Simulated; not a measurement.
Values are calculated unless marked as measured or tabulated.
All-electron atom: B+ in [He] 3d2 (not the ground configuration). Code: a radial shooting solver on a logarithmic mesh with Libxc functionals. Model: scalar-relativistic Kohn-Sham, PBE, spin-unpolarised, spherical densities, finite nucleus; Fermi nuclear charge, rms radius 2.406 fm.

Local quantities along the radius. ELF = 1/(1 + alpha^2) is the electron localisation function; alpha = (tau - tau_W)/tau_unif compares the Pauli kinetic energy density with that of the uniform gas; -r V(r) is the screened charge that the Kohn-Sham potential presents (atomic units). tau is taken from the large components.

| r (bohr) | ELF | alpha | -r V(r) |
|---|---|---|---|
| 0.01269 | 1.000 | 8.690e-09 | 4.954 |
| 0.01587 | 1.000 | 1.424e-08 | 4.935 |
| 0.02002 | 1.000 | 2.405e-08 | 4.910 |
| 0.02504 | 1.000 | 4.052e-08 | 4.879 |
| 0.03158 | 1.000 | 7.094e-08 | 4.838 |
| 0.03983 | 1.000 | 1.274e-07 | 4.787 |
| 0.04983 | 1.000 | 2.311e-07 | 4.725 |
| 0.06284 | 1.000 | 4.453e-07 | 4.645 |
| 0.07862 | 1.000 | 8.794e-07 | 4.551 |
| 0.09915 | 1.000 | 1.892e-06 | 4.432 |
| 0.125 | 1.000 | 4.399e-06 | 4.293 |
| 0.1564 | 1.000 | 0.00001089 | 4.140 |
| 0.1973 | 1.000 | 0.00003137 | 3.966 |
| 0.2468 | 1.000 | 0.0001004 | 3.788 |
| 0.3113 | 1.000 | 0.0004014 | 3.599 |
| 0.3925 | 1.000 | 0.002018 | 3.410 |
| 0.4911 | 1.000 | 0.01253 | 3.231 |
| 0.6193 | 0.987 | 0.1162 | 3.066 |
| 0.7748 | 0.330 | 1.425 | 2.929 |
| 0.9771 | 0.002 | 20.59 | 2.768 |
| 1.232 | 0.000 | 46.17 | 2.104 |
| 1.542 | 0.003 | 17.08 | 2.420 |
| 1.944 | 0.013 | 8.793 | 2.313 |
| 2.432 | 0.031 | 5.607 | 2.189 |
| 3.068 | 0.057 | 4.075 | 2.061 |
| 3.869 | 0.073 | 3.553 | 1.927 |
| 4.84 | 0.062 | 3.876 | 1.765 |
| 6.104 | 0.031 | 5.599 | 1.554 |
| 7.636 | 0.009 | 10.77 | 1.438 |
| 9.63 | 0.001 | 31.12 | 1.306 |
| 12.14 | 0.000 | 147.8 | 1.148 |

On this mesh the ELF has minima near r = 1.2 bohr, which separate the shells.

Run time: the run behind this took 0.04 s of wall time on one thread (processor not recorded).
